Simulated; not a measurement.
Reactions of CH8OSi2, SMILES `CO[SiH2][SiH3]`.

Calculated with an electronic-structure code (gas phase, PBE0-D4/def2-TZVP geometries, no zero-point term in ΔE). CCSD(T)/CBS adds triple-zeta CCSD(T) − MP2 to the extrapolated MP2 energy (def2 sets, frozen cores). This one scheme is used for every species. def2 core potentials past Kr. For Sb outer-core shells are correlated without core-valence functions, which leaves a few kJ/mol of doubt a bond. One conformer a species, not always the lowest.

(1) Order these by ΔE at CCSD(T)/CBS, lowest first. (An estimate is asked.)
A. `CO[SiH2][SiH3]` + `[CH2]1[NH][AlH]1` → `[SiH3][SiH2][N]1[CH2][AlH]1` + CH₃OH
B. `CO[SiH2][SiH3]` + `S[SiH2]Cl` → `CO[SiH2]S[SiH2]Cl` + SiH₄
C. `CO[SiH2][SiH3]` + `BN[SiH2]Cl` → `BN([SiH2][SiH3])[SiH2]Cl` + CH₃OH
D. `CO[SiH2][SiH3]` + `CC(C)=N` → `CC(C)=N[SiH3]` + `CO[SiH3]`
E. `CO[SiH2][SiH3]` + `[NH2][SbH][OH]` → `[OH][SbH][NH][SiH3]` + `CO[SiH3]`
F. `CO[SiH2][SiH3]` + `O[SiH2]S` → `O[SiH](S)[SiH2][SiH3]` + CH₃OH

Largest T1 diagnostic: 0.015, for `[CH2]1[NH][AlH]1`.

Results:

(1) B (-19.2 kcal/mol), E (-15.8 kcal/mol), D (-7.2 kcal/mol), A (+3.2 kcal/mol), C (+10.0 kcal/mol), F (+19.2 kcal/mol).

Wall times of runs on species here: PBE0-D4/def2-TZVP vibrational analysis (11 runs), 9 s to 4.8 min each. They ran on 2 to 4 threads of various AMD EPYC, Arm Neoverse and Intel Xeon processors (where recorded). Some shared hosts; development build.
